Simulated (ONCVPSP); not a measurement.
californium, ONCV: configuration errors across variants

ONCVPSP 4.0.1 input, shortened (lines: element, Z, core and valence counts, functional; n l f; lmax; l rc ep ncon nbas qcut; lloc lpopt rc5 dvloc0; l nproj debl; icmod fcfact rcfact), LDA (Perdew-Zunger), scalar-relativistic:

```
  Cf 98.00   12    6        3      upf
    1    0    2.00
    2    0    2.00
    2    1    6.00
    3    0    2.00
    3    1    6.00
    3    2   10.00
    4    0    2.00
    4    1    6.00
    4    2   10.00
    4    3   14.00
    5    0    2.00
    5    1    6.00
    5    2   10.00
    5    3   10.00
    6    0    2.00
    6    1    6.00
    7    0    1.75
    7    1    0.25
    3
    0    1.90    0.00    4    7    4.70
    1    2.90    0.00    3    6    3.80
    2    0.90    0.00    4    8   10.00
    3    0.95    0.00    4    9   12.70
    4    4    0.80    0.00
    0    2    2.20
    1    2    2.10
    2    2    2.40
    3    1    2.50
    2    0.35    1.00
```

In the d channel the program set the typed energies aside and used -4.665, 0.250 Ha.

All-electron excitation energies from the reference (eV): (1) 5d10 5f10 6s2 6p6 7s2 7p0 -0.818; (2) 5d10 5f10 6s2 6p6 7s1 7p0 6.044; (3) 5d10 5f10 6s2 6p6 7s0 7p0 18.638; (4) 5d9 5f10 6s2 6p6 7s2 7p0 132.756.

A true bound ghost makes a file unfit for plane-wave use even where its test errors are small: the radial tests pick states by their node count and pass the ghost by.

Errors AE − PS in meV (a dash: test not solved or not reliable):

```tsv
change	(1)	(2)	(3)	(4)	bound ghosts	GHOST(+) flags above zero
base	+0.7	-4.4	-13	-187	s, p	none
s: rc 1.34	+0.7	-4.5	-15	-242	s, p	none
s: rc 1.44	+0.7	-4.5	-14	-237	s, p	none
s: rc 1.62	+0.7	-4.5	-14	-220	s, p	none
s: rc 1.76	+0.7	-4.4	-14	-204	s, p	none
s: rc 1.94	+0.7	-4.4	-13	-184	s, p	none
s: rc 2.1	+0.7	-4.4	-13	-167	s, p	none
s: rc 2.4	+0.7	-4.4	-14	-144	s, p	none
s: rc 2.62	+0.7	-4.4	–	-133	s, p	none
s: rc 2.76	+0.7	-4.4	–	-126	s, p	none
```

(1) Give the same row for: s: rc 2.26.

Results:

(1) +0.7, -4.4, -13, -154; bound ghosts: s, p; GHOST(+) flags above zero: none.

Timing: 11 timed runs behind this took 6.8 to 7.4 s of wall time each (median 7.2 s), on one thread (processor not recorded).
